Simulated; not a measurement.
The nuclear charge of neutral radon is varied continuously with 86 electrons held in [Rn]. All-electron calculation, scalar-relativistic Kohn-Sham, LDA (Slater exchange, Perdew-Wang correlation), spin-polarised, spherical densities, point nucleus. Program: a radial shooting solver on a logarithmic mesh with Libxc functionals. By the Hellmann-Feynman theorem dE/dZ = E(electron-nucleus)/Z, the electronic potential at the nucleus. The scalar-relativistic energy here is not variational (the density holds large components alone), so the two differ by a part that grows with Z.

| Z | E (hartree) | E(electron-nucleus)/Z (hartree) | HOMO | e(HOMO) (eV) | <r> HOMO (bohr) |
|---|---|---|---|---|---|
| 85.8 | -23405.6478 | -684.659 | 6p | -6.164 | 2.537 |
| 85.9 | -23474.9396 | -685.950 | 6p | -7.018 | 2.506 |
| 86 | -23544.3643 | -687.242 | 6p | -7.891 | 2.476 |
| 86.1 | -23613.9218 | -688.534 | 6p | -8.784 | 2.447 |
| 86.2 | -23683.6124 | -689.828 | 6p | -9.695 | 2.420 |
| 86.3 | -23753.4361 | -691.123 | 6p | -10.625 | 2.394 |
| 86.4 | -23823.3931 | -692.419 | 6p | -11.573 | 2.368 |
| 86.5 | -23893.4835 | -693.716 | 6p | -12.538 | 2.344 |
| 86.6 | -23963.7074 | -695.014 | 6p | -13.519 | 2.320 |
| 86.7 | -24034.0650 | -696.314 | 6p | -14.517 | 2.298 |
| 86.8 | -24104.5564 | -697.614 | 6p | -15.532 | 2.276 |
| 86.9 | -24175.1818 | -698.916 | 6p | -16.562 | 2.255 |
| 87 | -24245.9412 | -700.219 | 6p | -17.607 | 2.234 |

The central difference of E at Z = 86 is -694.911 hartree, to compare with the third column; the second derivative is -13.3 hartree.

Cost: 13 timed runs behind this took 0.3 to 0.32 s of wall time each (median 0.31 s), on one thread (processor not recorded).
